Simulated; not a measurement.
Results of a calculation; reference values are marked as such.
Problem. Rn XXXV, 52 electrons, occupied as [Kr] 4d10 4f6. Code: a radial shooting solver on a logarithmic mesh with Libxc functionals. Model: non-relativistic Kohn-Sham, r2SCAN, spin-polarised, spherical densities, point nucleus; open shells are filled with parallel spins first (spin-orbit coupling, left out, can overturn this in heavy ions); meta-GGA in the generalised Kohn-Sham scheme; relativity is left out, which matters for an element this heavy. Some entries of the table are withheld. Estimate them.

| orbital | occ. | eigenvalue (hartree) | <1/r> (bohr^-1) |
|---|---|---|---|
| 1s down | 1 | -3255.440 | 85.44 |
| 1s up | 1 | -3255.439 | 85.44 |
| 2s up | 1 | -593.7173 | 20.21 |
| 2s down | 1 | -593.7021 | 20.21 |
| 2p up | 3 | -574.2240 | 20.23 |
| 2p down | 3 | -574.2137 | 20.23 |
| 3s up | 1 | -178.9238 | 7.945 |
| 3s down | 1 | -178.3865 | 7.960 |
| 3p up | 3 | -169.6361 | 7.894 |
| 3p down | 3 | -169.1539 | 7.909 |
| 3d up | 5 | -152.3594 | 7.819 |
| 3d down | 5 | -152.0231 | 7.833 |
| 4s up | 1 | -72.41047 | 3.739 |
| 4s down | 1 | -71.93843 | 3.721 |
| 4p up | 3 | -68.17607 | 3.671 |
| 4p down | 3 | -67.68942 | 3.652 |
| 4d up | 5 | -60.43708 | (1) |
| 4d down | 5 | -59.90903 | (2) |
| 4f up | 6 | -50.27107 | 3.348 |
| 4f down | 0 | -49.63092 | 3.335 |
| 5s up | 0 | -38.16232 | 2.049 |
| 5s down | 0 | -37.87968 | 2.041 |
| 5p up | 0 | -36.23959 | (3) |
| 5p down | 0 | -35.95540 | (4) |

Solution. 
(1) 4d up <1/r> (bohr^-1): 3.544
(2) 4d down <1/r> (bohr^-1): 3.524
(3) 5p up <1/r> (bohr^-1): 2.001
(4) 5p down <1/r> (bohr^-1): 1.992

The calculation behind this took 0.16 s (wall time) on one thread (processor not recorded).
